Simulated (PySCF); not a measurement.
Here is a job for PySCF.
```python
from pyscf import gto, scf, dft

mol = gto.Mole()
mol.atom = '''
    C    -0.04252334   -0.38733500    0.73947652
    N    -0.01011255    0.85146718   -0.00126732
    C    -0.05037456   -0.38962699   -0.73777732
    H     0.89670534    1.30833644   -0.00679566
    H    -0.96703575   -0.57186181    1.26898429
    H    -0.98045991   -0.57578070   -1.25685328
    H     0.84619301   -0.72763722    1.25923727
    H     0.83277259   -0.73155502   -1.26589656
'''
mol.basis = '6-31g*'
mol.verbose = 3
mol.build()

mf = dft.RKS(mol)
mf.xc = 'b3lyp'
mf = mf.density_fit(auxbasis='def2-universal-jkfit')
mf.kernel()
```

Q: What does this run give for the HOMO energy, number of basis functions, HOMO-LUMO gap, total energy?

A: 
The HOMO energy is -6.42 eV and the number of basis functions is 52. The HOMO-LUMO gap is 8.72 eV and the total energy comes out as -133.9156 Eh.
